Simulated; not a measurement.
`C[Si](Cl)(Cl)I` + `O[Si]1(Cl)CO1` → `CO[Si]1(Cl)CO1` + `Cl[SiH](Cl)I`  (substitution at a C–Si bond)

Program: an electronic-structure code. Geometries: PBE0-D4/def2-TZVP. ΔE: electronic, gas phase. CBS: MP2 limit from def2 TZ/QZ plus the TZ coupled-cluster correction, frozen cores. Functionals use def2-TZVPP. Elements past krypton have def2 core potentials. For I outer-core shells are correlated without core-valence functions, which leaves a few kJ/mol of doubt a bond. One conformer a species, not always the lowest.

```
         species  ωB97M-V energy (Eh)
`C[Si](Cl)(Cl)I`          -1547.63463
 `O[Si]1(Cl)CO1`           -940.15617
`CO[Si]1(Cl)CO1`           -979.44083
  `Cl[SiH](Cl)I`          -1508.30580
```

Task: Work out ΔE.

Result: ΔE = (-979.44083) + (-1508.30580) − (-1547.63463) − (-940.15617) = 0.04417 Eh = +27.7 kcal/mol. CCSD(T)/CBS gives +27.8 kcal/mol.

Largest T1 diagnostic among the species: 0.012.

The D4 term adds +1.1 kcal/mol with B3LYP and +0.6 kcal/mol with PBE0; it sums over pairs of atoms, weighted by their polarisabilities, and B3LYP, whose exchange is more repulsive, gets the larger term. In def2-TZVPP, CCSD(T) changes the Hartree–Fock value by +4.0 kcal/mol (the triples alone add +0.4 kcal/mol) and MP2 changes it by +6.2 kcal/mol.

B3LYP here is the variant with VWN-RPA as its local correlation; programs differ in this.

Wall-clock times of runs on species here (5 to 11 atoms): PBE0-D4/def2-TZVPP single point (4 runs), 3.4 to 4.8 s each; CCSD(T)/def2-TZVPP single point (4 runs), 32 s to 6.2 min each. They ran on 2 to 4 threads of various Arm Neoverse and Intel Xeon processors (where recorded). Some hosts were shared, so the times are rough. The program was a development build.
